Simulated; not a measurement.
C4H2CoO4P⁺, that is Co(PH2)(CO)4 with one electron fewer. Charge 1, multiplicity 2. Geometry r2SCAN-D4/def2-SVP, that of the neutral singlet; atoms count from 1.

Cartesian coordinates in Å:
```
Co -0.1230 0.2936 -0.2483
P 0.8659 -0.6569 1.7074
H -0.1398 -1.6291 2.0156
H 1.6935 -1.6457 1.0840
C -0.8697 0.9098 -1.7310
O -1.3537 1.3063 -2.6912
C -1.2597 1.0631 0.8995
O -1.9872 1.5450 1.6444
C -0.3097 -1.4166 -0.6813
O -0.4431 -2.5177 -0.9856
C 1.4548 1.1153 -0.4470
O 2.4717 1.6329 -0.5665
```

Question: Estimate the Mulliken populations from the PBE0/def2-TZVP orbitals of the program.

Answer: 
```json
{"atom": "Co1", "charge (e)": "0.29", "spin (α − β)": "0.73", "d electrons": "7.68"}
{"atom": "P2", "charge (e)": "0.03", "spin (α − β)": "0.24", "d electrons": "–"}
{"atom": "H3", "charge (e)": "0.16", "spin (α − β)": "0.01", "d electrons": "–"}
{"atom": "H4", "charge (e)": "0.16", "spin (α − β)": "0.01", "d electrons": "–"}
{"atom": "C5", "charge (e)": "0.07", "spin (α − β)": "-0.02", "d electrons": "–"}
{"atom": "O6", "charge (e)": "0.04", "spin (α − β)": "0.00", "d electrons": "–"}
{"atom": "C7", "charge (e)": "0.04", "spin (α − β)": "-0.03", "d electrons": "–"}
{"atom": "O8", "charge (e)": "0.05", "spin (α − β)": "0.03", "d electrons": "–"}
{"atom": "C9", "charge (e)": "0.04", "spin (α − β)": "0.03", "d electrons": "–"}
{"atom": "O10", "charge (e)": "0.03", "spin (α − β)": "0.00", "d electrons": "–"}
{"atom": "C11", "charge (e)": "0.05", "spin (α − β)": "-0.03", "d electrons": "–"}
{"atom": "O12", "charge (e)": "0.04", "spin (α − β)": "0.03", "d electrons": "–"}
```
Mulliken values depend strongly on the basis.

Question: Where does the spin sit?

Answer: Summed by element: Co 0.73, P 0.24, H 0.02, C -0.03, O 0.04, of 1 unpaired in all. Largest on single atoms: Co1 0.73, P2 0.24, C9 0.03.

Question: And the Mayer bond orders between heavy atoms (over 0.3)?

Answer: Co1–P2 0.89 (2.39 Å); Co1–C5 0.80 (1.77 Å); Co1–C7 0.75 (1.79 Å); Co1–C9 0.85 (1.77 Å); Co1–C11 0.75 (1.79 Å); C5–O6 2.43 (1.15 Å); C7–O8 2.43 (1.15 Å); C9–O10 2.40 (1.15 Å); C11–O12 2.43 (1.15 Å).
